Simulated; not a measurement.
Geometry optimisation, DFT PBEsol, scalar-relativistic, plane waves, PAW.

Input file:

```yaml
crystal:
  lattice:
    - [4.58, 0.0, 0.0]
    - [3.435, 5.949595, 0.0]
    - [0.0, 0.0, 14.58843]
  atoms:
    - { symbol: Be, position: [0.0, 0.0, 0.0685475] }
    - { symbol: Be, position: [0.5, 0.0, 0.0685475] }
    - { symbol: Be, position: [0.0, 0.3333333, 0.0685475] }
    - { symbol: Be, position: [0.5, 0.3333333, 0.0685475] }
    - { symbol: Be, position: [0.0, 0.6666667, 0.0685475] }
    - { symbol: Be, position: [0.5, 0.6666667, 0.0685475] }
    - { symbol: Be, position: [-0.1666667, 0.2222222, 0.1915364] }
    - { symbol: Be, position: [0.3333333, 0.2222222, 0.1915364] }
    - { symbol: Be, position: [-0.1666667, 0.5555556, 0.1915364] }
    - { symbol: Be, position: [0.3333333, 0.5555556, 0.1915364] }
    - { symbol: Be, position: [-0.1666667, 0.8888889, 0.1915364] }
    - { symbol: Be, position: [0.3333333, 0.8888889, 0.1915364] }
    - { symbol: Be, position: [0.0, 0.0, 0.3145253] }
    - { symbol: Be, position: [0.5, 0.0, 0.3145253] }
    - { symbol: Be, position: [0.0, 0.3333333, 0.3145253] }
    - { symbol: Be, position: [0.5, 0.3333333, 0.3145253] }
    - { symbol: Be, position: [0.0, 0.6666667, 0.3145253] }
    - { symbol: Be, position: [0.5, 0.6666667, 0.3145253] }
    - { symbol: H, position: [-0.0275771, 0.0107363, 0.402266] }
basis:
  ecutwfc: 420.0
kpoints:
  mp_grid: { grid: [6, 4, 1] }
hamiltonian:
  xc: pbesol
scf:
  occupations: { method: fermi_dirac, width: 0.15 }
  lower_state_search: "off"
relax:
  f_tol: 0.03
  max_steps: 60
  adjacent_minimum: "off"
  constraints: [{ sites: [0, 1, 2, 3, 4, 5] }]
output:
  write_density: true
  write_potential: true
  elf: true
  volumetric_format: npy
```

Command:

```bash
$ dft run input.yaml --threads 1 --pin off --max-ram 3072MiB --backend cpu --events-out ev --progress --plain --runs-dir out
```

Q: Where does it end, and by what steps?

A: The run converged. The force dipped under the threshold on the way, but the program's further checks kept it going. Limits of this set-up: coarse k mesh, thin slab, slab without dipole correction, odd electron count without spin. After 9 steps the energy has fallen by 1.002 eV; H19 moved furthest, 1.26 Å.

```
step  energy less start (eV)  largest force component (eV/Å)  accepted
   0                  0.0000                           1.794       yes
   1                 -0.1234                           0.615       yes
   2                 -0.2342                           0.428       yes
   3                 -0.3771                           0.758       yes
   4                 -0.5901                           0.735       yes
   5                 -0.8087                           0.584       yes
   6                 -0.9563                           0.331       yes
   7                 -0.9986                           0.104       yes
   8                 -1.0022                           0.022       yes
   9                 -1.0022                           0.022       yes
```

```xyz
19
Lattice="4.5800 0.0000 0.0000 3.4350 5.9496 0.0000 0.0000 0.0000 14.5884" Properties=species:S:1:pos:R:3
Be 0.000 0.000 1.000
Be 2.290 0.000 1.000
Be 1.145 1.983 1.000
Be 3.435 1.983 1.000
Be 2.290 3.966 1.000
Be 4.580 3.966 1.000
Be -0.017 1.318 2.818
Be 2.307 1.326 2.820
Be 1.142 3.320 2.803
Be 3.439 3.290 2.818
Be 2.293 5.289 2.843
Be 4.576 5.293 2.823
Be -0.013 0.013 4.674
Be 2.301 0.014 4.673
Be 1.141 2.012 4.589
Be 3.436 1.970 4.667
Be 2.284 3.937 4.627
Be 4.585 3.958 4.661
H -1.146 0.663 5.553
```

Whether the end is a true minimum wasn't checked by a vibrational analysis.

Time of the run: 2.4 min on 1 thread of Arm Neoverse V1, with other jobs on the host, peak memory 0.55 GiB.
